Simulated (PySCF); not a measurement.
## No³⁺ (nobelium, charge +3) across methods

[Rn] 5f13, 2F determinant. Computed with PySCF 2.14 in cc-pVDZ-X2C, with scalar relativity by spin-free X2C-1e.

```csv
method,E (hartree),mean ε 6p β (eV),mean ε 5f α (eV),mean ε 5f β (eV),Σ⟨r²⟩ (bohr²),⟨S²⟩
LDA,-36559.31,-55.233,-36.960,-36.262,47.03,0.750
r2SCAN,-36578.81,-55.621,-36.975,-36.207,46.86,0.751
PBE0,-36579.21,-56.897,-39.317,-38.545,46.85,0.750
UHF,-36568.47978,-61.770,-45.885,-44.832,46.64,0.751
```

**Question.** Estimate the same row for PBE.

**Answer.** E (hartree) = -36580.64; mean ε 6p β (eV) = -54.838; mean ε 5f α (eV) = -36.722; mean ε 5f β (eV) = -36.030; Σ⟨r²⟩ (bohr²) = 47.01; ⟨S²⟩ = 0.750.

Spin-orbit coupling, absent here, splits the open shell strongly.
